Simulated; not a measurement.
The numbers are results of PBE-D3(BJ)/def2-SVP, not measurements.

Input:
```yaml
crystal:
  periodic: [false, false, false]
  atoms:
    - { symbol: B, position_ang: [-0.563813, -0.563793, -0.563793] }
    - { symbol: P, position_ang: [0.591223, 0.591246, 0.591244] }
    - { symbol: P, position_ang: [-1.670345, -1.670319, 0.622688] }
    - { symbol: P, position_ang: [-1.67034, 0.622688, -1.670325] }
    - { symbol: B, position_ang: [-0.575698, 1.72203, 1.722024] }
    - { symbol: P, position_ang: [0.622569, -1.670404, -1.670399] }
    - { symbol: B, position_ang: [1.721927, -0.575758, 1.722019] }
    - { symbol: B, position_ang: [1.721936, 1.722017, -0.575759] }
    - { symbol: B, position_ang: [-2.853069, -0.57796, 1.749002] }
    - { symbol: B, position_ang: [-2.853065, 1.749007, -0.577969] }
    - { symbol: P, position_ang: [-1.650529, 0.531508, 2.84542] }
    - { symbol: P, position_ang: [-1.650524, 2.845424, 0.531496] }
    - { symbol: B, position_ang: [-0.578057, -2.853169, 1.748942] }
    - { symbol: B, position_ang: [-0.578043, 1.748937, -2.853176] }
    - { symbol: P, position_ang: [0.531461, -1.650636, 2.845418] }
    - { symbol: P, position_ang: [0.531474, 2.845411, -1.650646] }
    - { symbol: B, position_ang: [1.748857, -2.853225, -0.578017] }
    - { symbol: B, position_ang: [1.748864, -0.578027, -2.85322] }
    - { symbol: P, position_ang: [2.845239, -1.650627, 0.531496] }
    - { symbol: P, position_ang: [2.845244, 0.531489, -1.650625] }
    - { symbol: P, position_ang: [-3.88811, 0.581143, 0.581136] }
    - { symbol: B, position_ang: [-0.587375, -0.587412, 4.049673] }
    - { symbol: B, position_ang: [-0.587363, 4.049669, -0.587425] }
    - { symbol: P, position_ang: [0.581192, -3.888351, 0.581273] }
    - { symbol: P, position_ang: [0.581197, 0.581254, -3.888352] }
    - { symbol: B, position_ang: [4.04949, -0.587435, -0.587427] }
    - { symbol: H, position_ang: [-2.49839, -2.498088, -0.209875] }
    - { symbol: H, position_ang: [-2.49838, -0.209879, -2.498097] }
    - { symbol: H, position_ang: [0.150582, 2.41694, 2.416938] }
    - { symbol: H, position_ang: [-0.209803, -2.498396, -2.498399] }
    - { symbol: H, position_ang: [2.416953, 0.150434, 2.416916] }
    - { symbol: H, position_ang: [2.41696, 2.416909, 0.150439] }
    - { symbol: H, position_ang: [-3.569926, -1.296523, 2.426487] }
    - { symbol: H, position_ang: [-3.569914, 2.426493, -1.296538] }
    - { symbol: H, position_ang: [-2.521386, 1.349057, 3.636277] }
    - { symbol: H, position_ang: [-2.52138, 3.63629, 1.349038] }
    - { symbol: H, position_ang: [-1.29687, -3.569816, 2.426378] }
    - { symbol: H, position_ang: [-1.296859, 2.426372, -3.569822] }
    - { symbol: H, position_ang: [1.349083, -2.521526, 3.636173] }
    - { symbol: H, position_ang: [1.349096, 3.63617, -2.521533] }
    - { symbol: H, position_ang: [2.426472, -3.569885, -1.296629] }
    - { symbol: H, position_ang: [2.426475, -1.296644, -3.569876] }
    - { symbol: H, position_ang: [3.636104, -2.52149, 1.349044] }
    - { symbol: H, position_ang: [3.636115, 1.349033, -2.521487] }
    - { symbol: H, position_ang: [-4.835783, -0.178411, -0.178414] }
    - { symbol: H, position_ang: [-4.787739, 1.366713, 1.366705] }
    - { symbol: H, position_ang: [0.138713, 0.138599, 4.716211] }
    - { symbol: H, position_ang: [-1.331272, -1.33111, 4.676288] }
    - { symbol: H, position_ang: [0.138718, 4.716216, 0.138584] }
    - { symbol: H, position_ang: [-1.331259, 4.676274, -1.331134] }
    - { symbol: H, position_ang: [-0.178125, -4.836407, -0.178034] }
    - { symbol: H, position_ang: [1.367041, -4.787581, 1.367033] }
    - { symbol: H, position_ang: [-0.178124, -0.178062, -4.836399] }
    - { symbol: H, position_ang: [1.367044, 1.367, -4.787595] }
    - { symbol: H, position_ang: [4.716135, 0.13856, 0.138571] }
    - { symbol: H, position_ang: [4.676081, -1.331251, -1.331247] }
basis:
  gaussian: { orbitals: def2-svp }
hamiltonian:
  xc: pbe
  dispersion: d3bj
output:
  orbitals: { seedname: orb }
  forces: true
scf:
  lower_state_search: light
magnetization:
  spin_polarized: false
```

Output:

```
Functional definition: PBE
6433 factors; their error is unknown
mean field evaluation 1: about -129905.7196 eV, gradient 9.0e1 eV
mean field evaluation 2: about -129869.1766 eV, gradient 1.4e2 eV
mean field evaluation 4: about -129933.2556 eV, gradient 1.2e1 eV
mean field evaluation 8: about -129933.7081 eV, gradient 1.5e-1 eV
mean field evaluation 16: about -129933.5888 eV, gradient 1.1e-3 eV
mean field -129933.58877044 eV, -4774.9713151638 hartree, gradient 1.6e-5 eV, S^2 0.000000; 0 other end points of the search recorded, 0 dependent functions left out
reference -129933.58884788 eV, -4774.9713180098 hartree; 145, 145 occupied and 421, 421 virtual orbitals, 6433 factors
Total energy: -129937.95101343 eV, -4775.1316246371 hartree
Atom 0 at    -0.563813    -0.563793    -0.563793 Å, force    -0.001971    -0.001995    -0.002010 eV/Å
Atom 1 at     0.591223     0.591246     0.591244 Å, force    -0.003379    -0.003006    -0.003015 eV/Å
Atom 2 at    -1.670345    -1.670319     0.622688 Å, force     0.004621     0.004494    -0.002911 eV/Å
Atom 3 at    -1.670340     0.622688    -1.670325 Å, force     0.004632    -0.002919     0.004498 eV/Å
Atom 4 at    -0.575698     1.722030     1.722024 Å, force     0.010764    -0.002671    -0.002659 eV/Å
Atom 5 at     0.622569    -1.670404    -1.670399 Å, force    -0.003015     0.004576     0.004568 eV/Å
Atom 6 at     1.721927    -0.575758     1.722019 Å, force    -0.002523     0.010827    -0.002635 eV/Å
Atom 7 at     1.721936     1.722017    -0.575759 Å, force    -0.002561    -0.002671     0.010818 eV/Å
Atom 8 at    -2.853069    -0.577960     1.749002 Å, force     0.002596    -0.004810    -0.001738 eV/Å
Atom 9 at    -2.853065     1.749007    -0.577969 Å, force     0.002596    -0.001780    -0.004832 eV/Å
Atom 10 at    -1.650529     0.531508     2.845420 Å, force     0.002868     0.005866    -0.001329 eV/Å
Atom 11 at    -1.650524     2.845424     0.531496 Å, force     0.002883    -0.001311     0.005891 eV/Å
Atom 12 at    -0.578057    -2.853169     1.748942 Å, force    -0.004809     0.002482    -0.001909 eV/Å
Atom 13 at    -0.578043     1.748937    -2.853176 Å, force    -0.004877    -0.001947     0.002476 eV/Å
Atom 14 at     0.531461    -1.650636     2.845418 Å, force     0.005862     0.002880    -0.001038 eV/Å
Atom 15 at     0.531474     2.845411    -1.650646 Å, force     0.005887    -0.000978     0.002944 eV/Å
Atom 16 at     1.748857    -2.853225    -0.578017 Å, force    -0.001924     0.002541    -0.004847 eV/Å
Atom 17 at     1.748864    -0.578027    -2.853220 Å, force    -0.001966    -0.004846     0.002572 eV/Å
Atom 18 at     2.845239    -1.650627     0.531496 Å, force    -0.001159     0.002694     0.005696 eV/Å
Atom 19 at     2.845244     0.531489    -1.650625 Å, force    -0.001122     0.005697     0.002722 eV/Å
Atom 20 at    -3.888110     0.581143     0.581136 Å, force    -0.009819     0.003556     0.003527 eV/Å
Atom 21 at    -0.587375    -0.587412     4.049673 Å, force     0.002004     0.001964    -0.000411 eV/Å
Atom 22 at    -0.587363     4.049669    -0.587425 Å, force     0.001966    -0.000409     0.001911 eV/Å
Atom 23 at     0.581192    -3.888351     0.581273 Å, force     0.003513    -0.009753     0.003531 eV/Å
Atom 24 at     0.581197     0.581254    -3.888352 Å, force     0.003516     0.003540    -0.009782 eV/Å
Atom 25 at     4.049490    -0.587435    -0.587427 Å, force    -0.000358     0.002098     0.002079 eV/Å
Atom 26 at    -2.498390    -2.498088    -0.209875 Å, force    -0.000501    -0.000515     0.000565 eV/Å
Atom 27 at    -2.498380    -0.209879    -2.498097 Å, force    -0.000497     0.000589    -0.000500 eV/Å
Atom 28 at     0.150582     2.416940     2.416938 Å, force    -0.002369     0.000039     0.000027 eV/Å
Atom 29 at    -0.209803    -2.498396    -2.498399 Å, force     0.000642    -0.000526    -0.000515 eV/Å
Atom 30 at     2.416953     0.150434     2.416916 Å, force     0.000046    -0.002362    -0.000037 eV/Å
Atom 31 at     2.416960     2.416909     0.150439 Å, force     0.000050    -0.000022    -0.002374 eV/Å
Atom 32 at    -3.569926    -1.296523     2.426487 Å, force    -0.002633     0.000037    -0.001067 eV/Å
Atom 33 at    -3.569914     2.426493    -1.296538 Å, force    -0.002654    -0.001064     0.000040 eV/Å
Atom 34 at    -2.521386     1.349057     3.636277 Å, force    -0.000580    -0.001220    -0.000262 eV/Å
Atom 35 at    -2.521380     3.636290     1.349038 Å, force    -0.000576    -0.000270    -0.001220 eV/Å
Atom 36 at    -1.296870    -3.569816     2.426378 Å, force     0.000061    -0.002617    -0.001025 eV/Å
Atom 37 at    -1.296859     2.426372    -3.569822 Å, force     0.000083    -0.001029    -0.002620 eV/Å
Atom 38 at     1.349083    -2.521526     3.636173 Å, force    -0.001231    -0.000562    -0.000278 eV/Å
Atom 39 at     1.349096     3.636170    -2.521533 Å, force    -0.001233    -0.000293    -0.000563 eV/Å
Atom 40 at     2.426472    -3.569885    -1.296629 Å, force    -0.001013    -0.002577     0.000088 eV/Å
Atom 41 at     2.426475    -1.296644    -3.569876 Å, force    -0.000987     0.000072    -0.002595 eV/Å
Atom 42 at     3.636104    -2.521490     1.349044 Å, force    -0.000299    -0.000534    -0.001232 eV/Å
Atom 43 at     3.636115     1.349033    -2.521487 Å, force    -0.000307    -0.001238    -0.000531 eV/Å
Atom 44 at    -4.835783    -0.178411    -0.178414 Å, force     0.003013     0.000639     0.000630 eV/Å
Atom 45 at    -4.787739     1.366713     1.366705 Å, force     0.002573    -0.000312    -0.000315 eV/Å
Atom 46 at     0.138713     0.138599     4.716211 Å, force    -0.001983    -0.001929    -0.002524 eV/Å
Atom 47 at    -1.331272    -1.331110     4.676288 Å, force     0.000114     0.000145    -0.000176 eV/Å
Atom 48 at     0.138718     4.716216     0.138584 Å, force    -0.001972    -0.002529    -0.001930 eV/Å
Atom 49 at    -1.331259     4.676274    -1.331134 Å, force     0.000120    -0.000169     0.000167 eV/Å
Atom 50 at    -0.178125    -4.836407    -0.178034 Å, force     0.000638     0.002993     0.000649 eV/Å
Atom 51 at     1.367041    -4.787581     1.367033 Å, force    -0.000348     0.002626    -0.000323 eV/Å
Atom 52 at    -0.178124    -0.178062    -4.836399 Å, force     0.000639     0.000658     0.003013 eV/Å
Atom 53 at     1.367044     1.367000    -4.787595 Å, force    -0.000340    -0.000308     0.002621 eV/Å
Atom 54 at     4.716135     0.138560     0.138571 Å, force    -0.002457    -0.001930    -0.001937 eV/Å
Atom 55 at     4.676081    -1.331251    -1.331247 Å, force    -0.000226     0.000089     0.000108 eV/Å
Dipole moment:    -1.048837    -1.048876    -1.048876 e Å
```

Cost: roughly 50 core-minutes for three runs: this one and single points on the cation and the anion at the same geometry.
